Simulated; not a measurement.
A set of 12 reactions (ligand exchange), with CCSD(T)/CBS values in kJ/mol:

```json
{"reaction": "`[NH2][In]([F])[Br]` + CH₃OH → `C[O][In]([NH2])[F]` + HBr", "ΔE": "110.6"}
{"reaction": "`O=[CH][AlH][OH]` + HI → `[OH][AlH][I]` + `C=O`", "ΔE": "-179.4"}
{"reaction": "`C=C(F)BO` + HCl → `C=C(F)BCl` + H₂O", "ΔE": "48.6"}
{"reaction": "`OC(O)(O)[SiH3]` + `NC[SiH2]S` → `NC[SiH2]S[SiH3]` + `OC(O)O`", "ΔE": "-95.6"}
{"reaction": "`[Cl][Sn]([Cl])([Cl])[Cl]` + `CC(C)(C)N` → `CC(C)(C)[NH][Sn]([Cl])([Cl])[Cl]` + HCl", "ΔE": "56.5"}
{"reaction": "`[NH2][In]([NH2])[OH]` + HBr → `[NH2][In]([OH])[Br]` + NH₃", "ΔE": "-134.3"}
{"reaction": "`F[CH2][GaH][SH]` + H–F → `[F][GaH][SH]` + `CF`", "ΔE": "-109.8"}
{"reaction": "`NC(F)([SiH3])S` + `BN[SiH3]` → `BN([SiH3])[SiH3]` + `NC(F)S`", "ΔE": "-52.7"}
{"reaction": "`[SnH3][CH2][SnH3]` + `OC(F)(F)F` → `FC(F)(F)[O][SnH3]` + `[CH3][SnH3]`", "ΔE": "-53.1"}
{"reaction": "`C=C[SiH2][SnH3]` + H₂S → `[SH][SnH3]` + `C=C[SiH3]`", "ΔE": "-30.2"}
{"reaction": "`F[SiH](Cl)S[SiH2]Cl` + HCl → `Cl[SiH2]S[SiH](Cl)Cl` + H–F", "ΔE": "41.0"}
{"reaction": "`BN[SiH2]C` + `CB(N)N` → `BNB(C)N` + `C[SiH2]N`", "ΔE": "9.9"}
```

Calculated with an electronic-structure code (gas phase, PBE0-D4/def2-TZVP geometries, no zero-point term in ΔE). CCSD(T)/CBS is the MP2 limit (def2-TZVPP, def2-QZVPP) plus CCSD(T) − MP2 in def2-TZVPP, frozen cores. This one scheme is used for every species. DFT in def2-TZVPP. B3LYP here is the variant with VWN-RPA as its local correlation; programs differ in this. Elements past krypton have def2 core potentials. For Br, Ga, I, In, Sn outer-core shells are correlated without core-valence functions, which leaves a few kJ/mol of doubt a bond. Scalar relativity is left out up to krypton. Each species was taken in one conformer, which may not be the lowest.

Question: Give the mean, mean absolute and largest difference (level minus CCSD(T)/CBS, kJ/mol) for: PBE-D4, PBE0-D4, B3LYP-D4, ωB97X-V, ωB97M-V, B2PLYP, PBE0, HF/def2-TZVPP, SCS-MP2/def2-TZVPP, CCSD(T)/def2-TZVPP, MP2/def2-QZVPP, HF/CBS(def2), MP2/CBS(def2), CCSD/CBS(def2). (Best estimate.)

Answer: the program gave:
| level | mean | mean absolute | largest |
| --- | --- | --- | --- |
| PBE-D4 | 2.4 | 4.2 | 11.2 |
| PBE0-D4 | 0.9 | 4.3 | 10.0 |
| B3LYP-D4 | 0.7 | 4.7 | -10.7 |
| ωB97X-V | 0.4 | 4.7 | -12.0 |
| ωB97M-V | 1.3 | 4.3 | 7.9 |
| B2PLYP | 0.6 | 5.5 | -15.3 |
| PBE0 | 2.2 | 4.6 | 21.1 |
| HF/def2-TZVPP | -2.6 | 17.8 | 36.6 |
| SCS-MP2/def2-TZVPP | -1.6 | 3.2 | -13.9 |
| CCSD(T)/def2-TZVPP | 0.7 | 3.0 | -6.3 |
| MP2/def2-QZVPP | -2.6 | 3.5 | -9.1 |
| HF/CBS(def2) | -2.7 | 18.4 | 38.4 |
| MP2/CBS(def2) | -2.8 | 3.9 | -11.4 |
| CCSD/CBS(def2) | 0.3 | 2.2 | 5.6 |

The largest T1 diagnostic in the set is 0.016, for `C[O][In]([NH2])[F]` (customary mark 0.02).

CCSD(T)/CBS is a level of theory with its own doubt, and the functionals carry their triple-zeta basis error, so these figures describe this set and don't rank the functionals.

Wall times of runs on species here (2 to 19 atoms): PBE-D4/def2-TZVPP single point (44 runs), 0.2 to 10 s each on 2 to 6 threads, plus one NVIDIA H100 GPU for 4 of the runs; B3LYP-D4/def2-TZVPP single point (44 runs), 0.25 to 17 s each on 2 to 6 threads, plus one NVIDIA H100 GPU for 4 of the runs; wB97X-V/def2-TZVPP single point (44 runs), 0.4 to 25 s each on 2 to 6 threads, plus one NVIDIA H100 GPU for 4 of the runs; CCSD(T)/def2-QZVPP single point (13 runs), 0.75 to 87 s each on 2 threads, plus one NVIDIA H100 GPU for 3 of the runs; PBE0-D4/def2-TZVP relaxation (44 runs), 0.6 s to 1.9 min each on 2 to 6 threads, plus one NVIDIA H100 GPU for 6 of the runs; PBE0-D4/def2-TZVP vibrational analysis (35 runs), 0.8 s to 7.2 min each on 2 to 4 threads, plus one NVIDIA H100 GPU for 2 of the runs. They ran on various AMD EPYC, Arm Neoverse and Intel Xeon processors (where recorded). Some hosts and some GPUs were shared, and the program was a development build.
